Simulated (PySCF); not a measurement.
Excitation energy of Fr by level of theory

Fr [Rn] 7s1 (2S) → Fr [Rn] 6d1 (2D), as a difference of total energies. All numbers are calculated (PySCF 2.14, scalar relativity by spin-free X2C-1e, in aug-cc-pVTZ-X2C (10s9p7d4f, 100 functions)). The calculations carry no spin-orbit coupling.

| method | excitation energy (eV) |
| --- | --- |
| UHF | 1.846 |
| LDA | 1.851 |
| PBE | 1.706 |
| PBE0 | 1.742 |
| r2SCAN | 1.704 |

A first-order spin-orbit estimate (lowest level to lowest level, LS coupling) adds -0.019 eV.
